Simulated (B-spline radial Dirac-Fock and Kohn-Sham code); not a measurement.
# Diagram lines of Es⁴⁺

System: einsteinium as Es⁴⁺ in the configuration [Rn] 5f9, inside a Watson sphere of charge -4 and radius 1.6 Å (a model of the Madelung potential; inside it an electron's potential energy is raised by 36.0 eV).

Level of theory: multi-electron Dirac-Fock with separately optimised hole states, Breit and Lamb-shift corrections added in first order; an atomic code on a B-spline grid. A line energy is the difference of two single-hole energies; the list is a selection of electric-dipole transitions between resolved j subshells. The model has no electron correlation.

```
        line  energy (eV)  wavelength (Å)
 Kβ2' (K-N3)     137051.4        0.090465
Kβ2'' (K-N2)     136697.9        0.090699
  Kβ1 (K-M3)     133121.9        0.093136
  Kβ3 (K-M2)     131824.6        0.094052
  Kα1 (K-L3)     118009.0         0.10506
  Kα2 (K-L2)     112527.7         0.11018
 Lγ4 (L1-O3)      26524.4         0.46743
 Lγ6 (L2-O4)      25718.6         0.48208
 Lγ3 (L1-N3)      25451.7         0.48714
 Lγ2 (L1-N2)      25098.2         0.49400
 Lγ1 (L2-N4)      24830.6         0.49932
 Lγ5 (L2-N1)      23975.0         0.51714
 Lβ3 (L1-M3)      21522.2         0.57608
 Lβ1 (L2-M4)      21244.6         0.58360
 Lβ5 (L3-O5)      20250.8         0.61224
 Lβ4 (L1-M2)      20224.9         0.61303
 Lβ7 (L3-O1)      19944.0         0.62166
 Lβ2 (L3-N5)      19412.4         0.63869
Lβ15 (L3-N4)      19349.2         0.64077
  Lη (L2-M1)      18874.9         0.65687
```

Values without a named source are computed, but for edge energies of neutral atoms, which are taken from tables.
